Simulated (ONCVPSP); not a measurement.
Building the ONCV potential for actinium (LDA (Perdew-Wang 92), scalar-relativistic).

```
Element                 : actinium (Ac)
Generator               : ONCVPSP 4.0.1
Type                    : optimised norm-conserving Vanderbilt (ONCV)
Functional              : LDA (Perdew-Wang 92)
Relativity              : scalar-relativistic
Frozen core             : [Xe] 4f14 5d10
Valence charge          : 11
Reference configuration : 6s2 6p6 6d1 (charge +2)
Partial waves           : 6s: rc 2.05 bohr, ncon 3, nbas 7, qcut 4.8 1/bohr, 2 projectors, debl 2 Ha; 6p: rc 2.30 bohr, ncon 4, nbas 7, qcut 3.5 1/bohr, 2 projectors, debl 2.9 Ha; 6d: rc 2.75 bohr, ncon 4, nbas 8, qcut 3.2 1/bohr, 2 projectors, debl 0.6 Ha; f scattering state at 0.39 Ha: rc 2.10 bohr, ncon 3, nbas 7, qcut 5.5 1/bohr, 2 projectors, debl 2.8 Ha
Local potential         : polynomial inside 2.00 bohr (lpopt 5, dvloc0 2 Ha)
Core correction         : Teter function, fcfact 5, rcfact 1.3
```

In the f channel the program set the typed energies aside and used -0.455, 2.345 Ha.

All-electron outer shells of the reference configuration (LDA (PZ), scalar-relativistic, ld1.x):

```json
{"shell": "6p", "level (eV)": "-32.69", "outermost node (bohr)": "0.95", "outermost maximum (bohr)": "1.75"}
{"shell": "6d", "level (eV)": "-13.56", "outermost node (bohr)": "1.17", "outermost maximum (bohr)": "2.49"}
```

Task: Estimate the cutoffs (Ha) at which the residual kinetic energy of the hardest occupied pseudo-wave falls to 1 and 0.1 mHa per electron.

Result: 18 Ha and 27 Ha. The cutoffs count occupied waves only; projector 2 of the f channel, the hardest unoccupied one, needs 65 Ha at the loose tolerance.

Task: Does the potential have ghost states?

Result: No bound ghost flagged; GHOST(+) flagged for s at 109.3 eV.

Task: Which valence shell sets the plane-wave cutoff?

Result: 6p: 18 Ha for 1 mHa per electron, against 9 Ha for 6s.

Task: Tests: 6s2 6p6 6d1 7s2; 6s2 6p6 6d1 7s1; 6s2 6p6 6d0; 5f1 6s2 6p6 6d0 7s1. Which has the largest error in its energy relative to the reference configuration, and how large is it?

Result: 5f1 6s2 6p6 6d0 7s1, with +40 meV (all-electron minus pseudo) on -9.13 eV.

Timing: the ONCVPSP run behind this needed 4.8 s of wall time on one thread (processor not recorded).
